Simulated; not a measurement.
Charge is removed step by step from the 4s1/2 level of Pd+, starting from [Kr] 4d9. Code: a radial shooting solver on a logarithmic mesh with Libxc functionals. Model: Dirac Kohn-Sham, PBEsol, spin-unpolarised, spherical densities, point nucleus; open shells are shared between the two j in proportion to 2j + 1. At the starting occupation the eigenvalue is -96.545 eV. Estimate the energy to remove one whole electron from this level, the eigenvalue at the end, and how far E(n) bends from a straight line.

Answer. Delta-SCF 104.23 eV; final eigenvalue -112.29 eV; the deviation from the straight line is -1.971 eV at 0.5 electron removed, the largest on the grid computed. Slater's transition state (half an electron removed) gives 104.14 eV. Integrating minus the eigenvalue over the occupation (Janak's theorem) gives 104.23 eV. The mean slope of the eigenvalue, de/dn, is 15.7 eV per electron.

Timing: 11 timed runs behind this took 0.14 to 0.16 s of wall time each (median 0.15 s), on one thread (processor not recorded).
